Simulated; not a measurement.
**Loss of H2: AlH(CH3)2(SeH2) → Al(CH3)2(SeH) + H2**

Species: AlH(CH3)2(SeH2), singlet; Al(CH3)2(SeH), singlet; H2 (hydrogen), singlet. This is a balance of energies; it says nothing on the path, which may need atoms to shift.

Shapes, held fixed at every level: PBE0-D4/def2-TZVP. Flexible molecules stand in one conformer, not always the lowest. Programs: an electronic-structure code. Electronic energies: no zero-point or thermal term.

| level | kind | ΔE (kJ/mol) | less CCSD(T)/def2-TZVPP | core time (sum over the molecules) |
| --- | --- | --- | --- | --- |
| HF/def2-SVP | Hartree–Fock | -68.0 | -0.2 | – |
| B3LYP-D4/def2-TZVPP | global hybrid | -69.2 | -1.4 | 50 s |
| wB97M-V/def2-TZVPP | range-separated hybrid | -67.0 | +0.8 | 1.9 min |
| B2PLYP/def2-TZVPP | double hybrid | -75.8 | -8.0 | 54 s |
| CCSD(T)/def2-SVP | coupled cluster or CI | -57.6 | +10.2 | 70 s |
| CCSD/def2-TZVPP | coupled cluster or CI | -67.1 | +0.7 | – |
| CCSD(T)/def2-TZVPP | coupled cluster or CI | -67.8 | 0.0 | 32 min |

The highest level, CCSD(T)/def2-TZVPP, gives ΔE = -67.8 kJ/mol; the levels span -75.8 to -57.6. The column of differences is taken from that level and isn't an error. No measured value is set beside it here. Relativity is left out for Se. Outer-core shells of Se are correlated, in sets that cover them unevenly. Core time is wall time times threads, on shared x86 and Arm servers, and rough.

Timing: 17 timed runs behind this (inputs of 2 to 13 atoms) needed 0.1 s to 4.9 min of wall time each (median 7 s), on 2 to 4 threads of Arm Neoverse V1 (where recorded). Of these: B3LYP-D4/def2-TZVPP single point (3 runs), 0.1 to 7 s each; CCSD(T)/def2-TZVPP single point (3 runs), 0.1 s to 4.9 min each. This isn't a like-for-like benchmark. Some hosts were shared with other jobs. The program was a development build.
